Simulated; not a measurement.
A made-up structure of C$_{2}$H$_{4}$BN, singlet:

B1  (0.236, 0.236, -0.508)
C2  (1.352, -0.372, -0.496)
N3  (2.720, -0.586, -0.023)
C4  (-0.888, -0.019, 0.388)
H5  (0.044, 1.075, -1.271)
H6  (-1.112, 0.886, 0.958)
H7  (-0.605, -0.825, 1.060)
H8  (-1.769, -0.300, -0.194)
(Å)

It is relaxed with PBE-D4/def2-SVP and then PBE0-D4/def2-TZVP. Atoms count as bonded within 1.22 times the sum of their covalent radii (H–H: 0.88 Å). The end point is not checked to be a true minimum.

Question: Does its bonding change? (A judgement: the text doesn't fix the answer.)

Answer: By the calculation: No: no bond forms or breaks.

Where it ends: The first stage lowers the energy by 4.35 eV in 10 steps. It ends as C₂H₄BN ([CH3][BH][C][N]):
```
atom    x (Å)    y (Å)    z (Å)
  B1   0.2107   0.2767  -0.5669
  C2   1.6405  -0.2150  -0.3027
  N3   2.7136  -0.5883  -0.1042
  C4  -0.9432  -0.0723   0.3990
  H5   0.0576   0.9782  -1.5201
  H6  -1.0092   0.7928   1.0806
  H7  -0.7766  -0.9500   1.0235
  H8  -1.9149  -0.1280  -0.0948
```

Labels in which every atom is bracketed show which atoms are joined, not bond orders.

For scale, one of the runs: PBE0-D4/def2-TZVP relaxation, 148 basis functions, launched by `dft run in.yaml --threads 2 --pin off --events-out ev --progress --plain --max-ram 4352MiB`. The run took about 33 s on 2 CPU threads of an Intel Xeon Platinum 8175M (shared host).
